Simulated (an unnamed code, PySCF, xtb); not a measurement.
Gas-phase reaction 2 R1 → P1, each structure at its B3LYP-D3(BJ)/def2-SVP stationary point, reached from a drawn start (curvature not checked).
R1: O4Ru (SMILES [O]=[Ru](=[O])(=[O])=[O]), charge 0, multiplicity 1.
P1, O8Ru2 (SMILES [O]=[Ru](=[O])(=[O])=[O].[O]=[Ru](=[O])(=[O])=[O]) (charge 0, multiplicity 1):
```xyz
10

Ru    -2.11798     0.00000     0.00000
O     -1.15177     0.97132     0.97132
O     -1.15177    -0.97132    -0.97132
O     -3.08771     0.96811    -0.96811
O     -3.08771    -0.96811     0.96811
Ru     2.11798     0.00000     0.00000
O      3.08771    -0.96811    -0.96811
O      3.08771     0.96811     0.96811
O      1.15177    -0.97132     0.97132
O      1.15177     0.97132    -0.97132
```

P less R. No zero-point or thermal terms; no spin–orbit coupling. One arrangement of each flexible species, with no search for the lowest. No counterpoise correction.

Frozen-core correlation throughout.

Run with the unnamed code with Gaussian orbitals; PySCF for the D3/D4 terms; xtb for the GFN methods. Each number belongs to the level named beside it. Elements past Kr take the def2 small-core potentials, without spin–orbit coupling.

```tsv
level	reaction energy (kcal/mol)
GFN2-xTB	-4.09
HF/def2-TZVPPD	2.01
r2SCAN/def2-TZVPPD	-1.96
r2SCAN-D3(BJ)/def2-TZVPPD	-2.97
B3LYP-D3(BJ)/def2-TZVPPD	-3.83
MP2/def2-SVPD	-8.96
MP2/def2-QZVPPD	-5.75
CCSD/def2-SVPD	…
CCSD(T)/def2-SVPD	…
```

Fill in the missing entries.


- CCSD/def2-SVPD, reaction energy (kcal/mol): -5.63
- CCSD(T)/def2-SVPD, reaction energy (kcal/mol): -7.06
